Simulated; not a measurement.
Reactions of `CC(C)(C)[NH][Sn]([Cl])([Cl])[Cl]`.

Program: an electronic-structure code. Geometries: PBE0-D4/def2-TZVP. ΔE: electronic, gas phase. CCSD(T)/CBS adds triple-zeta CCSD(T) − MP2 to the extrapolated MP2 energy (def2 sets, frozen cores). This one scheme is used for every species. def2 core potentials past Kr. For Sn outer-core shells are correlated without core-valence functions, which leaves a few kJ/mol of doubt a bond. One conformer a species, not always the lowest.

Task: Order these by ΔE at CCSD(T)/CBS, lowest first. (Estimate.)
A. `CC(C)(C)[NH][Sn]([Cl])([Cl])[Cl]` + `CC(C)N` → `CC(C)[NH][Sn]([Cl])([Cl])[Cl]` + tert-butylamine
B. `CC(C)(C)[NH][Sn]([Cl])([Cl])[Cl]` + `[SiH2]` → `C[SiH]` + `CC(C)[NH][Sn]([Cl])([Cl])[Cl]`
C. `CC(C)(C)[NH][Sn]([Cl])([Cl])[Cl]` + `CNCS` → `CNCSC` + `CC(C)[NH][Sn]([Cl])([Cl])[Cl]`
D. `CC(C)(C)[NH][Sn]([Cl])([Cl])[Cl]` + `CN[SiH3]` → `CN(C)[SiH3]` + `CC(C)[NH][Sn]([Cl])([Cl])[Cl]`

Result: B (-0.28 eV), A (+0.03 eV), C (+0.13 eV), D (+0.44 eV).

Largest T1 diagnostic: 0.014, for `[SiH2]`.

Wall-clock times of runs on species here: PBE0-D4/def2-TZVP vibrational analysis (8 runs), 0.9 s to 5.1 min each. They ran on 2 to 4 threads of various AMD EPYC, Arm Neoverse and Intel Xeon processors (where recorded), plus one NVIDIA H100 GPU for one of the runs. Some shared hosts and GPUs; development build.
